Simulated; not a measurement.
Reactions of C$_{2}$H$_{8}$OSSi, SMILES `CSC[SiH2]O`.

Gas-phase electronic energies from the program, PBE0-D4/def2-TZVP geometries. CBS: MP2 limit from def2 TZ/QZ plus the TZ coupled-cluster correction, frozen cores. This one scheme is used for every species. DFT in def2-TZVPP. B3LYP here is the variant with VWN-RPA as its local correlation; programs differ in this. For Ge outer-core shells are correlated without core-valence functions, which leaves a few kJ/mol of doubt a bond. Scalar relativity is left out up to krypton. Each species was taken in one conformer, which may not be the lowest.

```tsv
reaction	ωB97M-V (kJ/mol)	CCSD/CBS(def2) (kJ/mol)	B3LYP-D4 (kJ/mol)	MP2/CBS(def2) (kJ/mol)	CCSD(T)/CBS(def2) (kJ/mol)
`CSC[SiH2]O` + `[NH2][AlH2]` → `O[SiH2][NH][AlH2]` + `CSC`	-67	-71	-66	-68	-68
`CSC[SiH2]O` + CH₃OH → `COCSC` + silanol	65	68	61	73	68
`CSC[SiH2]O` + H₂O → `OC[SiH2]O` + CH₃SH	69	74	67	89	78
`CSC[SiH2]O` + `C[SiH]1CO1` → `O[SiH2][SiH]1CO1` + `CCSC`	63	58	54	64	57
`CSC[SiH2]O` + `N[SiH](O)Cl` → `O[SiH2]N[SiH](O)Cl` + `CSC`	-68	-70	-69	-68	-68
`CSC[SiH2]O` + `CN[SiH2]N` → `CN[SiH2]NC` + `O[SiH2]CS`	34	34	32	41	36
`CSC[SiH2]O` + `C[SiH2]N` → `C[SiH2]N[SiH2]O` + `CSC`	-74	-78	-75	-76	-75
`CSC[SiH2]O` + `[NH2][GeH2][NH2]` → `[NH2][GeH2][SiH2]O` + `CSCN`	70	76	62	82	74
`CSC[SiH2]O` + `CN[BH][GeH3]` → `O[SiH2][BH][GeH3]` + `CNCSC`	245	237	239	251	240
`CSC[SiH2]O` + CH₄ → silanol + `CCSC`	55	50	55	55	53
```

Largest T1 diagnostic: 0.014, for `O[SiH2][SiH]1CO1`.

Wall times of runs on species here (3 to 15 atoms): PBE0-D4/def2-TZVPP single point (27 runs), 0.2 to 7 s each on 2 to 4 threads, plus one NVIDIA H100 GPU for 2 of the runs; PBE0-D4/def2-TZVP vibrational analysis (20 runs), 0.8 s to 3.4 min each on 2 to 4 threads. They ran on various AMD EPYC, Arm Neoverse and Intel Xeon processors (where recorded). Some hosts and some GPUs were shared, so the times are rough. The program was a development build.
